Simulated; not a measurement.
Reactions of CH$_{5}$NOSeSi, SMILES `O[Si]1([SeH])CN1`.

Isolated molecules relaxed with PBE0-D4/def2-TZVP; ΔE leaves out vibrations. CCSD(T)/CBS adds triple-zeta CCSD(T) − MP2 to the extrapolated MP2 energy (def2 sets, frozen cores). This one scheme is used for every species. For Se outer-core shells are correlated without core-valence functions, which leaves a few kJ/mol of doubt a bond. Scalar relativity is left out up to krypton. Each species was taken in one conformer, which may not be the lowest.

Problem. Order these by ΔE at CCSD(T)/CBS, lowest first. (Best estimate.)
A. `O[Si]1([SeH])CN1` + `[OH][AlH2]` → `O[Si]1([O][AlH2])CN1` + H₂Se
B. `O[Si]1([SeH])CN1` + NH₃ → `N[Si]1(O)CN1` + H₂Se
C. `O[Si]1([SeH])CN1` + HCl → `O[Si]1(Cl)CN1` + H₂Se
D. `O[Si]1([SeH])CN1` + `BC[SiH2]S` → `B[Si]1(O)CN1` + `S[SiH2]C[SeH]`
E. `O[Si]1([SeH])CN1` + H₂ → H₂Se + `O[SiH]1CN1`
F. `O[Si]1([SeH])CN1` + `C=C=C` → `C=C=C[SeH]` + `O[SiH]1CN1`
G. `O[Si]1([SeH])CN1` → `N[SiH]1OC[Se]1`
H. `O[Si]1([SeH])CN1` + BH₃ → `B[Si]1(O)CN1` + H₂Se

Solution. G (-87.3 kJ/mol), A (-64.6 kJ/mol), C (-34.3 kJ/mol), B (+1.7 kJ/mol), E (+41.5 kJ/mol), H (+81.9 kJ/mol), F (+104.8 kJ/mol), D (+156.2 kJ/mol).

Largest T1 diagnostic: 0.014, for `B[Si]1(O)CN1`.

Wall-clock times of runs on species here (2 to 12 atoms): PBE0-D4/def2-TZVP vibrational analysis (11 runs), 0.15 s to 3.4 min each; PBE0-D4/def2-TZVP relaxation (17 runs), 0.15 s to 2.9 min each. They ran on 2 to 4 threads of various AMD EPYC, Arm Neoverse and Intel Xeon processors (where recorded). Some hosts were shared, and the program was a development build.
